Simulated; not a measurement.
Reactions of CH6Cl2SSi2, SMILES `C[SiH](Cl)S[SiH2]Cl`.

Gas-phase electronic energies from the program, PBE0-D4/def2-TZVP geometries. CBS: MP2 limit from def2 TZ/QZ plus the TZ coupled-cluster correction, frozen cores. This one scheme is used for every species. DFT in def2-TZVPP. def2 core potentials past Kr. For Ge, I outer-core shells are correlated without core-valence functions, which leaves a few kJ/mol of doubt a bond. Scalar relativity is left out up to krypton. One conformer a species, not always the lowest.

```
                                                                                         reaction  CCSD/CBS(def2) (kJ/mol)  ωB97M-V (kJ/mol)  PBE-D4 (kJ/mol)  B2PLYP (kJ/mol)  CCSD(T)/CBS(def2) (kJ/mol)
                  `C[SiH](Cl)S[SiH2]Cl` + `O[SiH](O)CCl` → `C[SiH](Cl)CCl` + `O[SiH](O)S[SiH2]Cl`                       -4                -4               -5               -5                          -3
                                  `C[SiH](Cl)S[SiH2]Cl` + `ClCI` → `Cl[SiH2]S[SiH](Cl)Cl` + `CCI`                     -125              -123             -117             -123                        -124
              `C[SiH](Cl)S[SiH2]Cl` + `F[Si](S)(Cl)Cl` → `F[Si](Cl)(Cl)S[SiH2]Cl` + `C[SiH](S)Cl`                        4                 3                3                4                           4
                                    `C[SiH](Cl)S[SiH2]Cl` + `NBO` → `NBO[SiH2]Cl` + `C[SiH](S)Cl`                      -40               -36              -21              -44                         -35
                                                `C[SiH](Cl)S[SiH2]Cl` → `C[SiH](S)Cl` + `[SiH]Cl`                      261               257              261              251                         266
`C[SiH](Cl)S[SiH2]Cl` + `N[CH2][GeH]([OH])[F]` → `C[Si@@H](Cl)S[Si@@H](F)Cl` + `N[CH2][GeH2][OH]`                      -63               -61              -56              -59                         -62
                                            `C[SiH](Cl)S[SiH2]Cl` + H₂ → `C[SiH2]S[SiH2]Cl` + HCl                       85                90               90               84                          89
                                           `C[SiH](Cl)S[SiH2]Cl` + H₂ → `Cl[SiH2]S[SiH2]Cl` + CH₄                      -17               -12              -10              -20                         -12
            `C[SiH](Cl)S[SiH2]Cl` + `S[Si](Cl)(Cl)Cl` → `Cl[SiH2]S[Si](Cl)(Cl)Cl` + `C[SiH](S)Cl`                        4                 4                3                5                           4
          `C[SiH](Cl)S[SiH2]Cl` + `C[SiH2]O[SiH2]Cl` → `Cl[SiH2]O[SiH2]Cl` + `C[SiH2]S[SiH](C)Cl`                       -8                -8               -7               -7                          -8
```

Largest T1 diagnostic: 0.013, for `[SiH]Cl`.

Wall times of runs on species here (2 to 15 atoms): PBE-D4/def2-TZVPP single point (26 runs), 0.1 to 9.5 s each on 2 to 4 threads, plus one NVIDIA H100 GPU for 6 of the runs; PBE0-D4/def2-TZVPP single point (26 runs), 0.05 to 15 s each on 2 to 4 threads, plus one NVIDIA H100 GPU for 6 of the runs; B97M-V/def2-TZVPP single point (15 runs), 0.15 to 25 s each on 2 to 4 threads; CCSD(T)/def2-TZVPP single point (26 runs), 0.1 s to 6.5 min each on 2 to 4 threads, plus one NVIDIA H100 GPU for 9 of the runs; PBE0-D4/def2-TZVP relaxation (26 runs), 0.15 s to 3.2 min each on 2 to 4 threads, plus one NVIDIA H100 GPU for 8 of the runs; PBE0-D4/def2-TZVP vibrational analysis (14 runs), 0.15 s to 5.6 min each on 2 to 4 threads, plus one NVIDIA H100 GPU for one of the runs. They ran on various AMD EPYC, Arm Neoverse and Intel Xeon processors (where recorded). Some hosts and some GPUs were shared, and the program was a development build.
